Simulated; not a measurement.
Harmonic frequencies (cm⁻¹) at PBE0-D4/def2-TZVP from the program: 59, 131, 166, 199, 285, 335, 402, 496, 568, 659, 690, 752, 826, 877, 903, 938, 945, 1019, 1200, 1278, 1312, 1449, 1454, 2219, 2230, 2701, 3055, 3066, 3138, 3143.

Each molecule was computed in one conformer, which needn't be the lowest.

(1) Which molecule is it?
A. `C[SiH2]C(F)S`
B. `C[Si](C)(F)S`
C. `C[SiH](S)CF`
D. `[GeH3][Ga]1[BH][CH2][AlH]1`

Answers

(1) A.

Wall-clock times of runs on species here: PBE0-D4/def2-TZVP vibrational analysis (4 runs), 66 s to 3.7 min each. They ran on 2 to 4 threads of various AMD EPYC and Arm Neoverse processors (where recorded), plus one NVIDIA H100 GPU for one of the runs. Some shared hosts and GPUs; development build.
